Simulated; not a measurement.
Consider the cleavage of the Si–Si bond: `B[SiH2][SiH](C)N` + HBr → `B[SiH2]Br` + `C[SiH2]N`.

Calculated with an electronic-structure code (gas phase, PBE0-D4/def2-TZVP geometries, no zero-point term in ΔE). CCSD(T)/CBS is the MP2 limit (def2-TZVPP, def2-QZVPP) plus CCSD(T) − MP2 in def2-TZVPP, frozen cores. DFT in def2-TZVPP. B3LYP here is the variant with VWN-RPA as its local correlation; programs differ in this. For Br outer-core shells are correlated without core-valence functions, which leaves a few kJ/mol of doubt a bond. Scalar relativity is left out up to krypton. One conformer a species, not always the lowest.

```csv
level,ΔE (eV)
PBE,-0.71
r2SCAN,-0.82
B3LYP,-0.93
SCS-MP2/def2-TZVPP,-1.01
HF/def2-QZVPP,-1.26
SCS-MP2/def2-QZVPP,-1.04
MP2/CBS(def2),-1.02
CCSD/CBS(def2),-0.97
```

(1) What does CCSD(T)/CBS give? (Estimate.)

Largest T1 diagnostic among the species: 0.014.

Answers

(1) The program gave: -0.92 eV. The listed levels differ from it by 0.21, 0.10, -0.01, -0.09, -0.34, -0.12, -0.10, -0.05 eV.

In def2-TZVPP, CCSD(T) changes the Hartree–Fock value by +0.38 eV (the triples alone add +0.06 eV) and MP2 changes it by +0.28 eV. From PBE to PBE0 (25 % exact exchange), in def2-TZVPP and without D4, ΔE moves by −0.12 eV.

CCSD(T)/CBS has its own doubt, a few kJ/mol and more with outer-core shells, so smaller differences from it don't rank the levels.

Wall-clock times of runs on species here (2 to 15 atoms): PBE0-D4/def2-TZVPP single point (4 runs), 0.5 to 3 s each on 2 to 4 threads; PBE0-D4/def2-TZVP vibrational analysis (3 runs), 3.5 to 96 s each on 2 threads. They ran on various AMD EPYC and Arm Neoverse processors (where recorded). Some hosts were shared with other jobs. The program was a development build.
